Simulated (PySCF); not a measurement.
Si(Cl)2(Br)(vinyl) (C2H3BrCl2Si), SMILES C=C[Si](Cl)(Cl)Br. Atoms are numbered in the order given.

```xyz
9

C     -2.8153     0.4611     0.0000
C     -1.9940    -0.5957     0.0000
Si    -0.1483    -0.4936     0.0000
Cl     0.6097    -1.4497    -1.6659
Cl     0.6097    -1.4497     1.6659
Br     0.5416     1.6225     0.0000
H     -2.4347     1.4875     0.0000
H     -3.9039     0.3415     0.0000
H     -2.4163    -1.6092     0.0000
```

Coordinates come from a B3LYP-D3(BJ)/def2-SVP optimisation. Other conformers were not sampled.

All values below come from CAM-B3LYP/def2-TZVP (PySCF).

ESP charges are fitted to the potential on shells at 1.4 to 2.0 van der Waals radii. Atomic charges (e):

```tsv
atom	IAO	Löwdin	meta-Löwdin	ESP fit	Mulliken
C1	-0.24	-0.18	[?]	-0.31	-0.22
C2	-0.46	-0.32	[?]	-0.10	-0.25
Si3	1.07	-0.62	0.97	0.03	0.61
Cl4	-0.30	0.25	-0.28	-0.05	-0.19
Cl5	-0.30	0.25	-0.28	-0.05	-0.19
Br6	-0.24	0.21	-0.24	-0.03	-0.17
H7	0.16	0.13	0.13	0.18	0.14
H8	0.16	0.13	0.13	0.17	0.14
H9	0.17	0.15	[?]	0.16	0.14
```

Question: Some entries are withheld; supply them. (Estimate from the structure and the level; the computed values follow.)

Answer: 
- C1, meta-Löwdin: -0.18
- C2, meta-Löwdin: -0.38
- H9, meta-Löwdin: 0.14

Computed Mayer and Wiberg (Löwdin basis) orders of the bonds:
```json
[
 {"bond": "C1–C2", "Mayer": "1.87", "Wiberg": "2.20"},
 {"bond": "C2–Si3", "Mayer": "1.03", "Wiberg": "1.13"},
 {"bond": "Si3–Cl4", "Mayer": "1.21", "Wiberg": "1.80"},
 {"bond": "Si3–Cl5", "Mayer": "1.21", "Wiberg": "1.80"},
 {"bond": "Si3–Br6", "Mayer": "1.17", "Wiberg": "1.72"},
 {"bond": "C1–H7", "Mayer": "0.95", "Wiberg": "0.89"},
 {"bond": "C1–H8", "Mayer": "0.96", "Wiberg": "0.89"},
 {"bond": "C2–H9", "Mayer": "0.93", "Wiberg": "0.83"}
]
```
